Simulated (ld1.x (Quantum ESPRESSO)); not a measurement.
Logarithmic derivatives: americium (Am), ultrasoft

ld1.x (Quantum ESPRESSO) 7.5 input, shortened:

```
&input
   title='Am', zed=95., rel=1, dft='PZ', iswitch=3,
   config='[Rn] 5f7 6d0 7s2 7p0'
 /
 &inputp
   pseudotype=3, tm=.true., lloc=-2, rcloc=2.50,
   nlcc=.false.
 /
8
6S  1  0   2.00   0.00  1.75  2.30  0.0
7S  2  0   2.00   0.00  1.75  2.30  0.0
6P  2  1   6.00   0.00  2.30  2.85  0.0
7P  3  1   0.00   0.00  2.30  2.85  0.0
6D  3  2   0.00   0.00  2.55  3.35  0.0
6D  3  2   0.00   4.00  2.55  3.35  0.0
5F  4  3   7.00   0.00  0.90  1.20  0.0
5F  4  3   0.00   0.75  0.90  1.20  0.0
 &test
   configts(1)='5f7 6s2 6p6 6d0 7s2 7p0'
 /
```

The phase is arctan(r·u′/u) with u = r·R(r), unwrapped; energies in Ry, scanned from -6 to 5 Ry. A pole is an energy at which the radial function vanishes at the test radius. The pseudo phase is shifted by a multiple of π to meet the all-electron one at the reference energy, and phase errors are pseudo minus all-electron; the curves can meet again beyond the range given. Levels narrower than the energy grid can be missing from the lists of poles. n/a: not evaluated, since a narrow level or a reset projector energy made the automatic matching unsafe.

Problem. For each channel, where are the poles, and over which energies does the pseudopotential scatter like the atom?

Solution.

```tsv
channel	radius (bohr)	reference energy (Ry)	poles, all-electron	poles, pseudo	unbroken range about the reference energy with phases within 0.05 rad	phase error 1 Ry above the reference energy (rad)
s	3.63	-0.30	0.89	-3.83, -1.36, 1.45	n/a	n/a
p	3.63	-0.07	-1.64, 2.12	-1.73, 3.97	not even at the reference energy	+0.882
d	3.63	-0.10	0.40, 4.07	0.37	not even at the reference energy	+0.041
f	3.63	-0.20	-0.16, 2.59	-0.25, 2.51	not even at the reference energy	-0.104
```

An occupied level of the Bessel-basis test differs from the generator's by 0.64 Ry, so cutoffs and ghosts were not judged. The potential misses its own reference levels by up to 1.2 eV, so it is not fit for use.

Phases in the s channel:

```tsv
E (Ry)	all-electron	pseudo
-6.00	1.452	4.593
-5.48	1.445	4.586
-4.96	1.438	4.579
-4.44	1.428	4.568
-3.92	1.410	4.541
-3.40	-1.732	1.407
-2.88	-1.753	1.387
-2.36	-1.780	1.359
-1.84	-1.821	1.312
-1.32	-1.901	-1.778
-0.80	-2.123	-2.036
-0.28	-3.491	-2.805
0.24	-4.499	-4.283
0.76	-4.686	-4.583
1.28	-4.777	-4.689
1.80	-4.860	-4.753
2.32	-4.988	-4.808
2.84	-5.400	-4.873
3.36	-7.099	-4.982
3.88	-7.596	-5.285
4.40	-7.724	-6.712
4.92	-7.786	-7.494
```

Timing: the calculation behind this took 2.1 s on one thread (processor not recorded).
